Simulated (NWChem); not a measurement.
Molecule: C2H2O3; SMILES O=C1OCO1

```xyz
7

O      0.0000     0.0000     1.7483
C      0.0000     0.0000     0.5734
O      0.0000    -1.0089    -0.3432
C      0.0000     0.0000    -1.3381
O      0.0000     1.0089    -0.3432
H     -0.9151     0.0000    -1.9501
H      0.9151     0.0000    -1.9501
```
Atoms are numbered in this order, from 1.

Results from NWChem. Geometry optimised at PBE0/def2-SVP; all other runs use it. Pople sets run with spherical d functions. Vzz has the sign of the potential's second derivative.

```json
[
 {"quantity": "solvation free energy (kcal/mol) in n-hexane", "level": "PBE/def2-SVP, SMD", "value": "___"},
 {"quantity": "Vzz O1 (a.u.)", "level": "PBE0/def2-TZVP", "value": "___"},
 {"quantity": "vertical, lowest state with f > 0.02, singlet (eV)", "level": "B3LYP/6-31+G*, full TDDFT", "value": "8.28"},
 {"quantity": "charge (e), ESP O3", "level": "B3LYP/def2-SVP", "value": "___"},
 {"quantity": "dipole (D)", "level": "PBE0/def2-SVP", "value": "3.80"},
 {"quantity": "highest harmonic frequency (cm⁻¹)", "level": "PBE0/def2-SVP", "value": "3177"}
]
```

### Question
Complete the blanks.

### Answer

- solvation free energy (kcal/mol) in n-hexane, value: -3.1
- Vzz O1 (a.u.), value: -1.130
- charge (e), ESP O3, value: -0.51
